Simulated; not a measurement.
Al7+, configuration [He] 2s2 2p2.

Method: non-relativistic Kohn-Sham, exchange-only PBE, spin-polarised, spherical densities, point nucleus; open shells are filled with parallel spins first; computed with a radial shooting solver on a logarithmic mesh with Libxc functionals.

Energy parts (Ry):
| part | energy |
|---|---|
| total | -428.21362 |
| kinetic | 428.21362 |
| electron-nucleus | -928.73040 |
| Hartree | 97.76818 |
| exchange | -25.46503 |

Orbitals (lengths in bohr, moments of r in powers of bohr):
\begin{tabular}{lrrrr}
orbital & occ. & eigenvalue (Ry) & <r^4> & <1/r> \\ \hline
1s up & 1 & -128.4517 & 0.0009729 & 12.59 \\
1s down & 1 & -128.1163 & 0.0009608 & 12.62 \\
2s up & 1 & -21.57399 & 0.2172 & 2.675 \\
2s down & 1 & -20.84272 & 0.2311 & 2.630 \\
2p up & 2 & -19.31671 & 0.1708 & 2.601 \\
2p down & 0 & -18.49683 & 0.1862 & 2.566 \\
\end{tabular}

The highest occupied level is 2p up at -262.82 eV. The electron density at the nucleus is 1433 e/bohr^3. Spin moment in Bohr magnetons: 2.

Time and hardware: the run behind this took 0.08 s (wall time) on one thread (processor not recorded).
